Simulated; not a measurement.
Ionisation ladder of rubidium, from Rb31+ to Rb34+. Each ion is in the ground configuration listed by NIST, and IE = E(next ion) - E(this ion). All-electron calculation, Dirac Kohn-Sham, LDA (Slater exchange, Perdew-Wang correlation), spin-unpolarised, spherical densities, finite nucleus; open shells fill j = l - 1/2 first; Fermi nuclear charge, rms radius 4.2036 fm. Program: a radial shooting solver on a logarithmic mesh with Libxc functionals.

| species | configuration | E (hartree) | IE, Delta-SCF (eV) | <r> HOMO (bohr) | IE, NIST (eV) | kind | error (eV) |
|---|---|---|---|---|---|---|---|
| Rb31+ | [He] 2s2 2p2 | -1970.01589 | 3825.0 | 0.142 | 3815 | semi-emp. | +10.0 |
| Rb32+ | [He] 2s2 2p1 | -1829.45102 | 3987.4 | 0.140 | 3988 | semi-emp. | -0.6 |
| Rb33+ | [He] 2s2 | -1682.91840 | 4218.6 | 0.165 | 4214 | semi-emp. | +4.6 |
| Rb34+ | [He] 2s1 | -1527.88764 | 4345.8 | 0.164 | 4356.9 | theory | -11.1 |

Reference values: NIST Atomic Spectra Database (exp. = measured, semi-emp. = semi-empirical, theory = theoretical value adopted there). The ionisation energy per charge of the ion left behind rises most, in proportion, at Rb33+ ([He] 2s2), from 120.83 to 124.08 eV. Against the entries that are not theoretical the mean signed error is +0.1 % and the largest +0.3 %. Spin polarisation and multiplet splitting are left out, so open shells lie too high by an amount that depends on their filling.

Beside tabulated values, note that spin-unpolarised runs miss the spin-polarisation part of the exchange energy of open shells.

Run times: 5 timed runs behind this took 0.03 to 5.2 s of wall time each (median 0.04 s), on one thread (processor not recorded).
